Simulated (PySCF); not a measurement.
**How methods differ on the ionisation energy of Ac²⁺**

Ac²⁺ [Rn] 7s1 (2S) → Ac³⁺ [Rn] (1S), as a difference of total energies. Calculation: PySCF 2.14, in cc-pVDZ-X2C (9s8p6d4f1g, 100 functions); scalar relativity by spin-free X2C-1e. Correlated levels: valence: [Xe] 4f14 5d10 frozen; valence and next inner shell: [Kr] 4d10 4f14 frozen. The calculations carry no spin-orbit coupling.

```csv
method,ionisation energy (eV)
UHF,16.574
LDA,17.804
PBE,17.579
PBE0,17.415
r2SCAN,17.148
MP2 (valence),17.196
SCS-MP2 (valence),17.079
MP2 (valence and next inner shell),17.361
SCS-MP2 (valence and next inner shell),17.212
```

Errors of the correlated levels include the incompleteness of this basis and the frozen core.

Problem. Which method comes closest to the reference value, and which is furthest?

Solution. The reference is 17.436 ± 0.006 eV (semi-empirical (NIST evaluation); NIST Atomic Spectra Database, ionization energies). Closest: PBE0 (error -0.021 eV); furthest: UHF (error -0.862 eV).
